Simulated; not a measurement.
Reactions of CH₃AlCl₂Se, SMILES `C[Se][Al]([Cl])[Cl]`.

Computed with an electronic-structure code on PBE0-D4/def2-TZVP structures; ΔE is electronic, products minus reactants. CCSD(T)/CBS is the MP2 limit (def2-TZVPP, def2-QZVPP) plus CCSD(T) − MP2 in def2-TZVPP, frozen cores. This one scheme is used for every species, atoms too. Functionals use def2-TZVPP. Open shells (•) are unrestricted, without spin–orbit coupling. Spin–orbit coupling would lower the free atoms: a little for Al, C, Cl; clearly for Se. For Ga, Se outer-core shells are correlated without core-valence functions, so the limit isn't a true one: a few kJ/mol of doubt a bond, and 10 to 20 or more in all where bonds break to atoms. Scalar relativity is left out up to krypton. One conformer a species, not always the lowest.

```json
{"reaction": "`C[Se][Al]([Cl])[Cl]` + H₂Se → `[Cl][Al]([Cl])[SeH]` + `C[SeH]`", "PBE-D4 (kcal/mol)": "-0.2", "r2SCAN-D4 (kcal/mol)": "-0.6", "ωB97X-V (kcal/mol)": "-0.8", "CCSD/CBS(def2) (kcal/mol)": "-0.8", "CCSD(T)/CBS(def2) (kcal/mol)": "-0.5"}
{"reaction": "`C[Se][Al]([Cl])[Cl]` → Al• + C• + 2 Cl• + 3 H• + Se•", "PBE-D4 (kcal/mol)": "659.0", "r2SCAN-D4 (kcal/mol)": "657.5", "ωB97X-V (kcal/mol)": "652.9", "CCSD/CBS(def2) (kcal/mol)": "642.9", "CCSD(T)/CBS(def2) (kcal/mol)": "654.3"}
{"reaction": "`C[Se][Al]([Cl])[Cl]` + `BO` → `B[O][Al]([Cl])[Cl]` + `C[SeH]`", "PBE-D4 (kcal/mol)": "0.8", "r2SCAN-D4 (kcal/mol)": "-2.4", "ωB97X-V (kcal/mol)": "-3.2", "CCSD/CBS(def2) (kcal/mol)": "-3.2", "CCSD(T)/CBS(def2) (kcal/mol)": "-2.0"}
{"reaction": "`C[Se][Al]([Cl])[Cl]` + `N[SiH](O)O` → `CN[SiH](O)O` + `[Cl][Al]([Cl])[SeH]`", "PBE-D4 (kcal/mol)": "7.3", "r2SCAN-D4 (kcal/mol)": "7.1", "ωB97X-V (kcal/mol)": "6.2", "CCSD/CBS(def2) (kcal/mol)": "7.0", "CCSD(T)/CBS(def2) (kcal/mol)": "7.5"}
{"reaction": "`C[Se][Al]([Cl])[Cl]` + `B[SiH](O)F` → `B[SiH](F)OC` + `[Cl][Al]([Cl])[SeH]`", "PBE-D4 (kcal/mol)": "10.8", "r2SCAN-D4 (kcal/mol)": "10.3", "ωB97X-V (kcal/mol)": "9.0", "CCSD/CBS(def2) (kcal/mol)": "10.2", "CCSD(T)/CBS(def2) (kcal/mol)": "10.8"}
{"reaction": "`C[Se][Al]([Cl])[Cl]` + `C=C[CH2][Al]([F])[F]` → `C[Se][Al]([F])[F]` + `C=C[CH2][Al]([Cl])[Cl]`", "PBE-D4 (kcal/mol)": "0.3", "r2SCAN-D4 (kcal/mol)": "0.3", "ωB97X-V (kcal/mol)": "0.2", "CCSD/CBS(def2) (kcal/mol)": "0.5", "CCSD(T)/CBS(def2) (kcal/mol)": "0.4"}
{"reaction": "`C[Se][Al]([Cl])[Cl]` + `B1CO1` → `C[Se]B1CO1` + `[Cl][AlH][Cl]`", "PBE-D4 (kcal/mol)": "11.1", "r2SCAN-D4 (kcal/mol)": "11.8", "ωB97X-V (kcal/mol)": "11.8", "CCSD/CBS(def2) (kcal/mol)": "12.9", "CCSD(T)/CBS(def2) (kcal/mol)": "12.7"}
{"reaction": "`C[Se][Al]([Cl])[Cl]` + `COB(F)Cl` → `C[O][Al]([Cl])[Cl]` + `C[Se]B(F)Cl`", "PBE-D4 (kcal/mol)": "13.9", "r2SCAN-D4 (kcal/mol)": "13.4", "ωB97X-V (kcal/mol)": "13.6", "CCSD/CBS(def2) (kcal/mol)": "13.9", "CCSD(T)/CBS(def2) (kcal/mol)": "13.7"}
{"reaction": "`C[Se][Al]([Cl])[Cl]` + `FB(F)[SiH3]` → `[SiH3][Al]([Cl])[Cl]` + `C[Se]B(F)F`", "PBE-D4 (kcal/mol)": "4.0", "r2SCAN-D4 (kcal/mol)": "5.0", "ωB97X-V (kcal/mol)": "5.6", "CCSD/CBS(def2) (kcal/mol)": "6.5", "CCSD(T)/CBS(def2) (kcal/mol)": "6.3"}
{"reaction": "`C[Se][Al]([Cl])[Cl]` + `[CH3][GaH2]` → `[CH3][GaH][Se]C` + `[Cl][AlH][Cl]`", "PBE-D4 (kcal/mol)": "-0.8", "r2SCAN-D4 (kcal/mol)": "-0.5", "ωB97X-V (kcal/mol)": "-0.5", "CCSD/CBS(def2) (kcal/mol)": "-1.0", "CCSD(T)/CBS(def2) (kcal/mol)": "-1.0"}
```

Largest T1 diagnostic: 0.018, for Al•.

Wall times of runs on species here (3 to 12 atoms): PBE-D4/def2-TZVPP single point (24 runs), 0.75 to 5.5 s each; r2SCAN-D4/def2-TZVPP single point (24 runs), 1.3 to 12 s each; wB97X-V/def2-TZVPP single point (24 runs), 1.3 to 19 s each; MP2/def2-QZVPP single point (20 runs), 5.5 to 52 s each; PBE0-D4/def2-TZVP relaxation (24 runs), 3.3 s to 1.7 min each; PBE0-D4/def2-TZVP vibrational analysis (22 runs), 4.5 s to 5 min each. They ran on 2 to 4 threads of various AMD EPYC, Arm Neoverse and Intel Xeon processors (where recorded). Some hosts were shared with other jobs. The program was a development build.
